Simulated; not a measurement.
Program: an electronic-structure code.

The input (input.yaml):

```yaml
crystal:
  periodic: [false, false, false]
  atoms:
    - { symbol: Si, position_ang: [-0.097328, -0.013817, -0.30022] }
    - { symbol: O, position_ang: [0.148701, -0.113411, 1.320414] }
    - { symbol: C, position_ang: [-0.63042, -0.657285, 2.371986] }
    - { symbol: H, position_ang: [-1.155911, -1.594822, 2.096668] }
    - { symbol: H, position_ang: [-0.085369, -0.686582, 3.364197] }
    - { symbol: H, position_ang: [-1.472375, 0.022299, 2.712813] }
    - { symbol: O, position_ang: [1.553854, -0.326474, -0.99126] }
    - { symbol: C, position_ang: [2.444277, -1.181883, -0.187865] }
    - { symbol: H, position_ang: [2.236618, -2.257857, -0.128099] }
    - { symbol: H, position_ang: [3.406663, -1.182603, -0.74332] }
    - { symbol: H, position_ang: [2.784332, -0.756313, 0.763649] }
    - { symbol: Si, position_ang: [-1.205107, 1.984199, -0.548496] }
    - { symbol: H, position_ang: [-2.160906, 2.131929, -1.612051] }
    - { symbol: H, position_ang: [-2.008443, 2.139076, 0.655009] }
    - { symbol: H, position_ang: [-0.370533, 3.166632, -0.574089] }
    - { symbol: Si, position_ang: [-1.25251, -1.927019, -1.029893] }
    - { symbol: H, position_ang: [-1.416628, -2.293437, 0.374361] }
    - { symbol: H, position_ang: [-2.483631, -1.785897, -1.710359] }
    - { symbol: H, position_ang: [-0.257351, -2.769913, -1.530513] }
basis:
  gaussian: { orbitals: STO-3G }
hamiltonian:
  xc: b3lyp
md:
  timestep: 0.25
  n_steps: 25
  ensemble: langevin
  temperature: 500.0
  initial_velocities: maxwell_boltzmann
  seed: 768535
  friction: 1.0
```

Launched with:

```bash
$ dft run input.yaml --threads 1 --pin off --max-ram 2048MiB --backend cpu --events-out ev --progress --plain --runs-dir out
```

Task: Does this input run?

Result: The program refused the input.

```
Error: YAML parse error: error: line 30 column 13: unknown variant `langevin`, expected one of nve, nve_milne, nvt_langevin, nvt_nose_hoover, npt_langevin
  --> <input>:30:13
   |
28 |   timestep: 0.25
29 |   n_steps: 25
30 |   ensemble: langevin
   |             ^ unknown variant `langevin`, expected one of nve, nve_milne, nvt_langevin, nvt_nose_hoover, npt_langevin
31 |   temperature: 500.0
32 |   initial_velocities: maxwell_boltzmann
```

Run time: the B3LYP/STO-3G dynamics run behind this (19 atoms in its input) lasted 0.02 s of wall time on one thread of Arm Neoverse V1. The host was shared with other jobs. The program was a development build.
